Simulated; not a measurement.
Reactions of C5H12 (`CCC(C)C`).

Calculated with an electronic-structure code (gas phase, PBE0-D4/def2-TZVP geometries, no zero-point term in ΔE). CCSD(T)/CBS adds triple-zeta CCSD(T) − MP2 to the extrapolated MP2 energy (def2 sets, frozen cores). This one scheme is used for every species, atoms too. DFT in def2-TZVPP. Open shells (•) are unrestricted, without spin–orbit coupling. def2 core potentials past Kr. For I, In outer-core shells are correlated without core-valence functions, so the limit isn't a true one: a few kJ/mol of doubt a bond, and 10 to 20 or more in all where bonds break to atoms. One conformer a species, not always the lowest.

```tsv
reaction	ωB97X-V (kJ/mol)	HF/CBS(def2) (kJ/mol)	ωB97M-V (kJ/mol)	B2PLYP (kJ/mol)
`CCC(C)C` + H–F → `CC(C)F` + `CC`	11	-8	15	10
`CCC(C)C` + `CO[SiH](O)F` → `CO[SiH](F)OC` + `CCCC`	54	40	57	53
`CCC(C)C` + `CCC(=O)O` → `CCOC(=O)CC` + `CCC`	31	21	34	29
`CCC(C)C` + HCl → `CCC(C)Cl` + CH₄	-3	-4	-3	-5
`CCC(C)C` + `CS(=O)(=O)c1ccccc1` → `Cc1ccc(S(C)(=O)=O)cc1` + `CC(C)C`	-14	-13	-14	-15
`CCC(C)C` + H• → `CC[C](C)C`• + H₂	-21	-23	-21	-30
`CCC(C)C` + `CCCC(=O)O` → `CCC(C)C(=O)O` + `CCCC`	-1	-3	0	-1
`CCC(C)C` + `[NH2][InH][Cl]` → `CC(C)[NH][InH][Cl]` + `CC`	22	24	24	20
`CCC(C)C` + `[OH][AlH][I]` → `CC[O][AlH][I]` + `CCC`	42	29	45	40
`CCC(C)C` + `Cl[SiH]1CS1` → `C[Si]1(Cl)CS1` + `CC(C)C`	-56	-55	-59	-58
```

Give the CCSD(T)/CBS values in the same order. (Estimate.)

The program gave: 29, 62, 37, -1, -13, -21, -1, 21, 50, -56 kJ/mol.

Largest T1 diagnostic: 0.014, for `[NH2][InH][Cl]`.

Wall-clock times of runs on species here (2 to 21 atoms): PBE0-D4/def2-TZVPP single point (26 runs), 0.05 to 21 s each on 2 to 4 threads, plus one NVIDIA H100 GPU for 9 of the runs; PBE0-D4/def2-TZVP vibrational analysis (16 runs), 0.15 s to 3.1 min each on 2 to 4 threads, plus one NVIDIA H100 GPU for one of the runs. They ran on various AMD EPYC, Arm Neoverse and Intel Xeon processors (where recorded). Some hosts and some GPUs were shared with other jobs. The program was a development build.
